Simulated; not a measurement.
A set of 12 reactions (group exchange), with CCSD(T)/CBS values in kJ/mol:

```csv
reaction,ΔE
`ClB(Cl)[SeH]` + `B1C[SiH2]1` → `[SeH][SiH]1BC1` + `ClBCl`,-11.6
`B[SiH2]OC` + `O[C](F)(F)[AlH2]` → `CO[SiH2][BH][AlH2]` + `OC(F)F`,-15.0
`C[N](C)[Mg][N](C)C` + CH₄ → `[CH3][Mg][N](C)C` + `CNC`,62.3
`C=C=C([SiH3])Cl` + `N=[C](O)[AlH2]` → `N=[C]([AlH2])[SiH3]` + `C=C=C(O)Cl`,109.0
`ClBC1CO1` + `FBF` → `FB(F)C1CO1` + `BCl`,10.8
`[SiH3]BO[SiH3]` + `NBCN` → `NBC(N)[SiH3]` + `OB[SiH3]`,79.7
`[SnH3][CH]1[O][GeH2]1` + SiH₄ → `[SiH3][CH]1[O][GeH2]1` + `[SnH4]`,-11.8
`N[SiH](O)CCl` + `C=O` → `N[SiH](C=O)CCl` + H₂O,122.9
`[OH][W]([OH])(=[S])=[S]` + `F/C=C/Cl` → `[OH][W](=[S])(=[S])[Cl]` + `O/C=C\F`,-32.8
`[MgH2]` + `NC(=O)CO` → `[OH][MgH]` + `CC(N)=O`,-215.2
`[SiH3][TeH]` + CH₃NH₂ → `NC[TeH]` + SiH₄,92.4
`P[SiH2]Cl` + CH₃NH₂ → `NC[SiH2]P` + HCl,105.5
```

Program: an electronic-structure code. Geometries: PBE0-D4/def2-TZVP. ΔE: electronic, gas phase. CBS: MP2 limit from def2 TZ/QZ plus the TZ coupled-cluster correction, frozen cores. This one scheme is used for every species. Double bonds are as drawn, so ΔE can hold a change between cis and trans. DFT in def2-TZVPP. B3LYP here is the variant with VWN-RPA as its local correlation; programs differ in this. Elements past krypton have def2 core potentials. For Ge, Mg, Se, Sn, Te, W outer-core shells are correlated without core-valence functions, which leaves a few kJ/mol of doubt a bond. Scalar relativity is left out up to krypton. One conformer a species, not always the lowest.

(1) Give the mean, mean absolute and largest difference (level minus CCSD(T)/CBS, kJ/mol) for: PBE-D4, PBE0-D4, B3LYP-D4, ωB97X-V, ωB97M-V, PBE, B3LYP, HF/def2-TZVPP, SCS-MP2/def2-TZVPP, HF/def2-QZVPP, SCS-MP2/def2-QZVPP, HF/CBS(def2), MP2/CBS(def2), CCSD/CBS(def2). (Estimate.)

The largest T1 diagnostic in the set is 0.023, for `[OH][W]([OH])(=[S])=[S]` (customary mark 0.02).

CCSD(T)/CBS is a level of theory with its own doubt, and the functionals carry their triple-zeta basis error, so these figures describe this set and don't rank the functionals.

Answers

(1) The calculation gave: 
```tsv
level	mean	mean absolute	largest
PBE-D4	-2.4	6.5	21.8
PBE0-D4	-1.4	5.7	19.9
B3LYP-D4	1.1	2.7	13.2
ωB97X-V	1.6	4.0	17.1
ωB97M-V	0.8	4.1	13.9
PBE	-2.1	5.8	18.9
B3LYP	1.5	4.4	8.6
HF/def2-TZVPP	6.1	11.0	29.5
SCS-MP2/def2-TZVPP	1.6	3.5	8.4
HF/def2-QZVPP	6.1	10.8	31.5
SCS-MP2/def2-QZVPP	1.5	4.1	-8.3
HF/CBS(def2)	6.1	10.8	31.8
MP2/CBS(def2)	0.6	5.4	-14.7
CCSD/CBS(def2)	0.7	1.8	4.7
```

Wall-clock times of runs on species here (2 to 19 atoms): PBE-D4/def2-TZVPP single point (46 runs), 0.25 to 3.9 s each on 2 to 4 threads, plus one NVIDIA H100 GPU for 2 of the runs; CCSD(T)/def2-QZVPP single point (11 runs), 0.95 to 46 s each on 2 to 4 threads, plus one NVIDIA H100 GPU for 2 of the runs; MP2/def2-QZVPP single point (35 runs), 4.9 to 45 s each on 2 to 4 threads, plus one NVIDIA H100 GPU for 2 of the runs; PBE0-D4/def2-TZVP vibrational analysis (35 runs), 0.8 s to 3.7 min each on 2 to 4 threads. They ran on various AMD EPYC, Arm Neoverse and Intel Xeon processors (where recorded). Some hosts and some GPUs were shared, so the times are rough. The program was a development build.
